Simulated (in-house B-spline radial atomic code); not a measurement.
**Removing one electron from the flerovium ion Fl⁵⁴⁺**

Closed shell [Kr] 4d10 4f14. Computed with a B-spline radial code for spherical atoms: Koopmans values of Dirac-Hartree-Fock plus a diagonal self-energy, in second order or with its direct term screened (direct RPA, with the hole-particle interaction, or full time-dependent Hartree-Fock), linearised in energy; no-pair Dirac-Coulomb Hamiltonian, finite nucleus. Shifts add to the Koopmans value (the ΔSCF shift is orbital relaxation alone); the final value takes TDHF screening with Breit and QED.

The configuration is carried over from the isoelectronic series.

Command:
```bash
python run_mb.py task.json out
```
Settings (nuclear radius in fm, box in bohr, cutoff in hartree):
```
basis_form          2
Z                   114
core_configuration  [Kr] 4d10 4f14
rms_radius          6.10357
mass_number         290
speed_of_light      137.036
box_radius          2.405
lmax                7
intervals           55
virtual_cutoff      51984.0
```

Run time, properties included: 110 s on 1 thread of Arm Neoverse V2 (shared host).

Energies in eV:

| subshell | Koopmans | ΔSCF shift | second order | direct RPA | hole-particle | TDHF | Breit + QED | final |
| --- | --- | --- | --- | --- | --- | --- | --- | --- |
| 4f7/2 | 3256.79 | -4.150 | ? | ? | ? | ? | ? | ? |
| 4f5/2 | 3300.10 | -4.466 | -3.240 | -1.961 | -2.235 | -2.276 | -2.120 | 3295.71 |

**Question.** What does the self-energy do to 4f7/2?

**Answer.** It shifts the removal energy by -2.909 eV in second order, -1.738 with direct RPA, -1.995 with the hole-particle term and -2.033 with TDHF screening (quasi-particle weight 0.997); Breit and QED add -1.325 eV. The final value is 3253.43 eV.
